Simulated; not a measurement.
Computed with an electronic-structure code on PBE0-D4/def2-TZVP structures; ΔE is electronic, products minus reactants. CCSD(T)/CBS is the MP2 limit (def2-TZVPP, def2-QZVPP) plus CCSD(T) − MP2 in def2-TZVPP, frozen cores. This one scheme is used for every species. DFT in def2-TZVPP. B3LYP here is the variant with VWN-RPA as its local correlation; programs differ in this. Each species was taken in one conformer, which may not be the lowest.

`C=C[O][AlH][OH]` + H₂S → `C=CS` + `[OH][AlH][OH]`  (substitution at a C–O bond)

```json
{"level": "PBE-D4", "ΔE (kJ/mol)": "-21.0", "difference from CCSD(T)/CBS": "1.6"}
{"level": "r2SCAN-D4", "ΔE (kJ/mol)": "-18.9", "difference from CCSD(T)/CBS": "3.7"}
{"level": "PBE0-D4", "ΔE (kJ/mol)": "-18.6", "difference from CCSD(T)/CBS": "4.0"}
{"level": "B3LYP-D4", "ΔE (kJ/mol)": "-15.6", "difference from CCSD(T)/CBS": "7.0"}
{"level": "ωB97X-V", "ΔE (kJ/mol)": "-14.6", "difference from CCSD(T)/CBS": "8.0"}
{"level": "ωB97M-V", "ΔE (kJ/mol)": "-16.7", "difference from CCSD(T)/CBS": "5.9"}
{"level": "B2PLYP", "ΔE (kJ/mol)": "-19.0", "difference from CCSD(T)/CBS": "3.6"}
{"level": "PBE", "ΔE (kJ/mol)": "-21.7", "difference from CCSD(T)/CBS": "0.9"}
{"level": "r2SCAN", "ΔE (kJ/mol)": "-19.4", "difference from CCSD(T)/CBS": "3.2"}
{"level": "PBE0", "ΔE (kJ/mol)": "-19.4", "difference from CCSD(T)/CBS": "3.2"}
{"level": "B3LYP", "ΔE (kJ/mol)": "-16.5", "difference from CCSD(T)/CBS": "6.1"}
{"level": "HF/def2-TZVPP", "ΔE (kJ/mol)": "-5.5", "difference from CCSD(T)/CBS": "17.1"}
{"level": "MP2/def2-TZVPP", "ΔE (kJ/mol)": "-25.6", "difference from CCSD(T)/CBS": "-3.0"}
{"level": "SCS-MP2/def2-TZVPP", "ΔE (kJ/mol)": "-21.7", "difference from CCSD(T)/CBS": "0.9"}
{"level": "CCSD/def2-TZVPP", "ΔE (kJ/mol)": "-16.0", "difference from CCSD(T)/CBS": "6.6"}
{"level": "CCSD(T)/def2-TZVPP", "ΔE (kJ/mol)": "-17.9", "difference from CCSD(T)/CBS": "4.7"}
{"level": "HF/def2-QZVPP", "ΔE (kJ/mol)": "-5.1", "difference from CCSD(T)/CBS": "17.5"}
{"level": "MP2/def2-QZVPP", "ΔE (kJ/mol)": "-28.2", "difference from CCSD(T)/CBS": "-5.6"}
{"level": "SCS-MP2/def2-QZVPP", "ΔE (kJ/mol)": "-24.3", "difference from CCSD(T)/CBS": "-1.7"}
{"level": "HF/CBS(def2)", "ΔE (kJ/mol)": "-5.1", "difference from CCSD(T)/CBS": "17.5"}
{"level": "MP2/CBS(def2)", "ΔE (kJ/mol)": "-30.3", "difference from CCSD(T)/CBS": "-7.7"}
{"level": "CCSD/CBS(def2)", "ΔE (kJ/mol)": "-20.7", "difference from CCSD(T)/CBS": "1.9"}
{"level": "CCSD(T)/CBS", "ΔE (kJ/mol)": "-22.6", "difference from CCSD(T)/CBS": "0"}
```

Largest T1 diagnostic among the species: 0.013.

In def2-TZVPP, CCSD(T) changes the Hartree–Fock value by −12.4 kJ/mol (the triples alone add −1.9 kJ/mol) and MP2 changes it by −20.2 kJ/mol.

CCSD(T)/CBS has its own doubt, a few kJ/mol and more with outer-core shells, so smaller differences from it don't rank the levels.

Wall times of runs on species here (3 to 10 atoms): PBE-D4/def2-TZVPP single point (4 runs), 0.2 to 2.6 s each; B3LYP-D4/def2-TZVPP single point (4 runs), 0.25 to 3.6 s each; B97M-V/def2-TZVPP single point (3 runs), 0.55 to 1.8 s each; PBE0-D4/def2-TZVP relaxation (4 runs), 0.6 to 30 s each; PBE0-D4/def2-TZVP vibrational analysis (3 runs), 2.9 to 20 s each; CCSD(T)/def2-QZVPP single point (3 runs), 8 s to 5.6 min each. They ran on 2 to 4 threads of various Arm Neoverse and Intel Xeon processors (where recorded). Some hosts were shared with other jobs. The program was a development build.
